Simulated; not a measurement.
Ligand exchange: GeH3Br + CHI3 → GeH3I + CHBrI2

Species: GeH3Br `[GeH3][Br]`, singlet; CHI3 (iodoform) `IC(I)I`, singlet; GeH3I `[GeH3][I]`, singlet; CHBrI2 (bromodiiodomethane) `BrC(I)I`, singlet. The partners trade Br for I: Ge–Br and C–I bonds give way to Ge–I and C–Br.

Shapes, held fixed at every level: PBE0-D4/def2-TZVP. Programs: an electronic-structure code. The zero-point and thermal change to 298 K, harmonic and unscaled (PBE0-D4/def2-TZVP), is +0.2 kJ/mol.

```tsv
level	kind	ΔH(298 K) (kJ/mol)	less CCSD(T)/def2-TZVPP	core time (sum over the molecules)
PBE-D4/def2-TZVPP	GGA	+5.4	-4.6	31 s
BHLYP-D4/def2-TZVPP	global hybrid	+9.1	-0.9	56 s
r2SCAN0-D4/def2-TZVPP	global hybrid	+5.3	-4.7	73 s
wB97X-V/def2-TZVPP	range-separated hybrid	+7.1	-2.9	1.7 min
B2PLYP/def2-TZVPP	double hybrid	+8.5	-1.5	85 s
CCSD/def2-SVP	coupled cluster or CI	+4.4	-5.6	–
CCSD/def2-TZVPP	coupled cluster or CI	+9.3	-0.7	–
CCSD(T)/def2-TZVPP	coupled cluster or CI	+10.0	0.0	37 min
```

The highest level, CCSD(T)/def2-TZVPP, gives ΔH(298 K) = +10.0 kJ/mol; the levels span +4.4 to +10.0. The column of differences is taken from that level and isn't an error. No measured value is set beside it here. For atoms past krypton def2 sets carry core potentials with scalar relativity. Relativity is left out for Br, Ge. Outer-core shells of Br, Ge, I are correlated, in sets that cover them unevenly. Core time is wall time times threads, on shared x86 and Arm servers, and rough.

Run times: 32 timed runs behind this (inputs of 5 atoms) took 0.7 s to 4.8 min of wall time each (median 6.8 s), on 4 threads of various Arm Neoverse and Intel Xeon processors (where recorded). Of these: PBE-D4/def2-TZVPP single point (4 runs), 0.7 to 3.7 s each; CCSD(T)/def2-TZVPP single point (4 runs), 8 s to 4.8 min each. This isn't a like-for-like benchmark. Some hosts were shared with other jobs. The program was a development build.
